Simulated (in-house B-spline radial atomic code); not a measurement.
Ionisation energies along the 74-electron series, configuration [Xe] 4f14 5d6, as differences of self-consistent energies. NIST's values go from ground level to ground level; the uncertainty of those that are theory runs from under 0.1 % in few-electron ions to several per cent in heavy many-electron ones. Computed with a radial B-spline atomic code at the basis-set limit: non-relativistic Hartree-Fock, average of the configuration, point nuclei.

This level leaves out relativity, spin-orbit splitting included, which matters for heavy ions.

```json
{"ion": "Lr29+", "configuration after": "[Xe] 4f14 5d5", "ionisation energy (eV)": "898.5", "IE/(q+1)² (eV)": "0.99828", "-ε less Coulomb ΔSCF (eV)": "0.85579", "tabulated value (eV)": "888", "tabulated kind": "tabulated theory", "computed minus tabulated (eV)": "10.5"}
{"ion": "Rf30+", "configuration after": "[Xe] 4f14 5d5", "ionisation energy (eV)": "?", "IE/(q+1)² (eV)": "?", "-ε less Coulomb ΔSCF (eV)": "?", "tabulated value (eV)": "?", "tabulated kind": "tabulated theory", "computed minus tabulated (eV)": "?"}
{"ion": "Db31+", "configuration after": "[Xe] 4f14 5d5", "ionisation energy (eV)": "?", "IE/(q+1)² (eV)": "?", "-ε less Coulomb ΔSCF (eV)": "?", "tabulated value (eV)": "?", "tabulated kind": "tabulated theory", "computed minus tabulated (eV)": "?"}
{"ion": "Sg32+", "configuration after": "[Xe] 4f14 5d5", "ionisation energy (eV)": "1048.0", "IE/(q+1)² (eV)": "0.96239", "-ε less Coulomb ΔSCF (eV)": "0.86118", "tabulated value (eV)": "1036", "tabulated kind": "tabulated theory", "computed minus tabulated (eV)": "12.0"}
{"ion": "Bh33+", "configuration after": "[Xe] 4f14 5d5", "ionisation energy (eV)": "1100.1", "IE/(q+1)² (eV)": "0.95169", "-ε less Coulomb ΔSCF (eV)": "0.86303", "tabulated value (eV)": "1088", "tabulated kind": "tabulated theory", "computed minus tabulated (eV)": "12.1"}
{"ion": "Hs34+", "configuration after": "[Xe] 4f14 5d5", "ionisation energy (eV)": "1153.4", "IE/(q+1)² (eV)": "0.94154", "-ε less Coulomb ΔSCF (eV)": "0.86491", "tabulated value (eV)": "1140", "tabulated kind": "tabulated theory", "computed minus tabulated (eV)": "13.4"}
{"ion": "Mt35+", "configuration after": "[Xe] 4f14 5d5", "ionisation energy (eV)": "1207.7", "IE/(q+1)² (eV)": "0.93189", "-ε less Coulomb ΔSCF (eV)": "0.8668", "tabulated value (eV)": "1195", "tabulated kind": "tabulated theory", "computed minus tabulated (eV)": "12.7"}
{"ion": "Ds36+", "configuration after": "[Xe] 4f14 5d5", "ionisation energy (eV)": "1263.2", "IE/(q+1)² (eV)": "0.92272", "-ε less Coulomb ΔSCF (eV)": "0.8687", "tabulated value (eV)": "1250", "tabulated kind": "tabulated theory", "computed minus tabulated (eV)": "13.2"}
```

(1) Fill in the row of Rf30+.

(2) Fill in the row of Db31+.

Answers

(1) ionisation energy (eV): 947.2; IE/(q+1)² (eV): 0.98563; -ε less Coulomb ΔSCF (eV): 0.85755; tabulated value (eV): 936; computed minus tabulated (eV): 11.2.

(2) ionisation energy (eV): 997.1; IE/(q+1)² (eV): 0.97368; -ε less Coulomb ΔSCF (eV): 0.85935; tabulated value (eV): 985; computed minus tabulated (eV): 12.1.

Time and hardware: 16 timed runs behind this took 0.07 to 0.32 s of wall time each (median 0.11 s), on one thread (processor not recorded).
